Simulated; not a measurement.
Isolated molecules relaxed with PBE0-D4/def2-TZVP; ΔE leaves out vibrations. CBS: MP2 limit from def2 TZ/QZ plus the TZ coupled-cluster correction, frozen cores. DFT in def2-TZVPP. B3LYP here is the variant with VWN-RPA as its local correlation; programs differ in this. For Br, Ga, Ge outer-core shells are correlated without core-valence functions, which leaves a few kJ/mol of doubt a bond. Scalar relativity is left out up to krypton. One conformer a species, not always the lowest.

`[OH][GaH][F]` + `B[CH]([GeH3])Br` → `[OH][GaH][Br]` + `B[CH](F)[GeH3]`  (redistribution)

Task: Is it downhill or uphill in electronic energy at CCSD(T)/CBS, and by how much? (An estimate is asked.)

Result: the program gave: Uphill: ΔE = +5.9 kJ/mol.

Task: What do these levels give: PBE0, B3LYP, HF/def2-TZVPP, SCS-MP2/def2-QZVPP, HF/CBS(def2), CCSD/CBS(def2)? (An estimate is asked.)

Result: the program gave: PBE0 -14.3, B3LYP -11.0, HF/def2-TZVPP -8.4, SCS-MP2/def2-QZVPP 16.7, HF/CBS(def2) -4.8, CCSD/CBS(def2) 4.7 kJ/mol.

Largest T1 diagnostic among the species: 0.015.

In def2-TZVPP, CCSD(T) changes the Hartree–Fock value by +14.4 kJ/mol (the triples alone add +1.2 kJ/mol) and MP2 changes it by +25.4 kJ/mol. The D4 term adds +3.9 kJ/mol with B3LYP and +2.0 kJ/mol with PBE0; it sums over pairs of atoms, weighted by their polarisabilities, and B3LYP, whose exchange is more repulsive, gets the larger term.

Wall-clock times of runs on species here (5 to 10 atoms): PBE0-D4/def2-TZVPP single point (4 runs), 2.5 to 4.9 s each; MP2/def2-QZVPP single point (4 runs), 12 to 29 s each; CCSD(T)/def2-TZVPP single point (4 runs), 23 s to 4.2 min each; PBE0-D4/def2-TZVP vibrational analysis (3 runs), 46 s to 3.2 min each. They ran on 2 to 4 threads of Arm Neoverse V1 (where recorded). Some hosts were shared, so the times are rough. The program was a development build.
